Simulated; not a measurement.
Fe I, 26 electrons, occupied as [Ar] 3d6 4s2 (the NIST ground configuration). Calculated with a radial shooting solver on a logarithmic mesh with Libxc functionals: scalar-relativistic Kohn-Sham, PBE, spin-polarised, spherical densities, finite nucleus; open shells are filled with parallel spins first; Fermi nuclear charge, rms radius 3.7377 fm.

Local quantities along the radius. ELF = 1/(1 + alpha^2) is the electron localisation function; alpha = (tau - tau_W)/tau_unif compares the Pauli kinetic energy density with that of the uniform gas (summed over spins). tau is taken from the large components.

r (bohr)	ELF	alpha
0.004363	1.000	0.01769
0.005772	1.000	0.01931
0.007577	1.000	0.02178
0.009945	0.999	0.02568
0.01305	0.999	0.03203
0.01713	0.998	0.04294
0.02249	0.996	0.06313
0.02976	0.989	0.1061
0.03906	0.961	0.2022
0.05127	0.837	0.4407
0.06729	0.508	0.9837
0.08833	0.283	1.591
0.1159	0.379	1.281
0.1534	0.683	0.6820
0.2014	0.822	0.4648
0.2643	0.751	0.5762
0.3469	0.312	1.484
0.4554	0.202	1.986
0.5977	0.617	0.7872
0.7845	0.788	0.5181
1.038	0.699	0.6563
1.363	0.403	1.217
1.788	0.195	2.029
2.347	0.278	1.611
3.081	0.570	0.8687
4.044	0.762	0.5584
5.351	0.798	0.5030
7.024	0.678	0.6887
9.22	0.265	1.663

On this mesh the ELF has minima near r = 0.088, 0.40, 1.8 bohr, which separate the shells, and maxima near 0.20 (0.82), 0.78 (0.79), 5.4 (0.80).

Timing: the calculation behind this took 0.23 s of wall time on one thread (processor not recorded).
